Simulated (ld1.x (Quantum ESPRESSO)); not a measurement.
## Pseudopotential generation for californium (Cf): PAW, PBE, scalar-relativistic.

Cf (Z = 98), PAW, made with ld1.x (Quantum ESPRESSO) 7.5 (PBE, scalar-relativistic). Core [Xe] 4f14 5d10 5f9, reference 6s2 6p6 6d1 7s1.75 7p0.25. Waves: 6s (bound): rcut 1.70, rcutus 2.10 bohr; 7s (bound): rcut 1.70, rcutus 2.10 bohr; 6p (bound): rcut 2.40, rcutus 2.75 bohr; 7p (bound): rcut 2.40, rcutus 2.75 bohr; 6d (bound): rcut 3.50, rcutus 4.10 bohr; 6d channel at 3.85 Ry: rcut 3.50, rcutus 4.10 bohr. Local part: all-electron potential smoothed inside 1.60 bohr (lloc = -1). Core correction: a·sin(br)/r model core inside 2.15 bohr. Augmentation charge: GAUSS, radius 1.30 bohr.

All-electron outer shells of the reference configuration (PBE, scalar-relativistic, ld1.x):

| shell | level (eV) | outermost node (bohr) | outermost maximum (bohr) |
| --- | --- | --- | --- |
| 5d | -132.11 | 0.39 | 0.71 |
| 6s | -60.57 | 0.69 | 1.18 |
| 6p | -27.54 | 0.79 | 1.42 |
| 5f | -8.75 | 0.38 | 0.86 |
| 7s | -4.97 | 1.54 | 3.13 |
| 6d | -2.13 | 0.94 | 2.18 |
| 7p | -1.30 | 1.99 | 4.66 |

What the tests gave:

| Property | Result |
| --- | --- |
| Ghost test | ghost state, extra bound levels that the all-electron valence spectrum of the same l lacks: s at -154.7 eV (p not tested); a true bound ghost makes a file unfit for plane-wave use (spherical-Bessel basis up to 400 Ry, 20 bohr box) |
| Configuration tests | test run stopped at test 2 of 7 (negative rho) |
| Lowest eigenvalue of the overlap operator | -0.28 (p channel); it is negative, so in a basis up to 400 Ry S is not positive definite and the file is unfit for use |

Note: ghost state, extra bound levels that the all-electron valence spectrum of the same l lacks: s at -154.7 eV (p not tested). A true bound ghost makes a file unfit for plane-wave use. Its overlap operator is not positive definite in a basis up to 400 Ry (lowest eigenvalue p -0.28), so the file is unfit for use: the generalised eigenproblem breaks down once the basis is large enough, and its test numbers describe a broken file.

Generation and tests took about 1.5 s on one core of a shared server CPU.
